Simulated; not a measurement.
Start from `CBC(C)N` and change one atom or group to get `CNC(C)N`.

PBE0-D4/def2-TZVP geometries, multiplicity 1. Each molecule was computed in one conformer, which needn't be the lowest.

```json
{"property": "LUMO energy (PBE0/def2-TZVPP) / eV", "`CBC(C)N`": "-0.72"}
{"property": "size of the dipole moment (ωB97M-V/def2-TZVPP) / D", "`CBC(C)N`": "1.25"}
{"property": "HOMO energy (B3LYP/def2-TZVPP) / eV", "`CBC(C)N`": "-6.51"}
{"property": "HOMO energy (PBE/def2-TZVPP) / eV", "`CBC(C)N`": "-5.29"}
{"property": "HOMO–LUMO gap (B3LYP/def2-TZVPP) / eV", "`CBC(C)N`": "5.55"}
{"property": "HOMO–LUMO gap (PBE/def2-TZVPP) / eV", "`CBC(C)N`": "3.56"}
```

Task: What does the change do to each property? (Best estimate.)

Result: the program gave:
| property | `CNC(C)N` | shift |
| --- | --- | --- |
| LUMO energy (PBE0/def2-TZVPP) / eV | 1.04 | 1.76 |
| size of the dipole moment (ωB97M-V/def2-TZVPP) / D | 1.45 | 0.20 |
| HOMO energy (B3LYP/def2-TZVPP) / eV | -6.25 | 0.26 |
| HOMO energy (PBE/def2-TZVPP) / eV | -5.06 | 0.23 |
| HOMO–LUMO gap (B3LYP/def2-TZVPP) / eV | 6.94 | 1.39 |
| HOMO–LUMO gap (PBE/def2-TZVPP) / eV | 5.28 | 1.72 |

With PBE0 the HOMO rises by 0.27 eV and the LUMO rises by 1.76 eV, so the gap widens by about 1.49 eV. PBE moves the HOMO by 0.23 eV and ωB97M-V by 0.30 eV. Dipoles are sizes alone; their direction can turn.

B3LYP here is the variant with VWN-RPA as its local correlation; programs differ in this.

Positive LUMOs are unbound, so they and the gaps depend on the basis.

Wall times of runs on species here (15 atoms): PBE0-D4/def2-TZVPP single point (2 runs), 3.4 s each; B97M-V/def2-TZVPP single point, 8.5 s; wB97M-V/def2-TZVPP single point (2 runs), 13 to 14 s each; PBE0-D4/def2-TZVP relaxation (2 runs), 32 to 53 s each; PBE0-D4/def2-TZVP vibrational analysis, 4.3 min. They ran on 4 threads of Arm Neoverse V1 or virtual AMD Turin. The hosts were shared with other jobs. The program was a development build.
